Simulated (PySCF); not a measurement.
A homologous series of growing length: n-germane amino/cyano. Isolated molecules, 0 K electronic values unless said otherwise. One relaxed conformer stands for each flexible species; it need not be the lowest. Strings in code marks are SMILES.

Calculation: PySCF with PBE0-D4/def2-TZVP // PBE0-D3(BJ)/def2-SVP. Delta-SCF ions had no search for a lower state. 

| n | species | vertical ionisation energy (Delta-SCF) (eV) |
|---|---|---|
| 2 | `N#[C][GeH2][GeH2][NH2]` | 9.71 |
| 3 | `N#[C][GeH2][GeH2][GeH2][NH2]` | 9.46 |
| 4 | `N#[C][GeH2][GeH2][GeH2][GeH2][NH2]` | 9.14 |
| 5 | `[GeH2]([GeH2][GeH2][GeH2][C]#N)[GeH2][NH2]` | 8.88 |

Question: Fit the vertical ionisation energy (Delta-SCF) to a + b/n by least squares and give the limit of the infinite chain.

Answer: a = 8.45 eV and b = 2.65 eV, with a largest residual of 0.13 eV. The limit a is a rough one, since such series level off at large n.
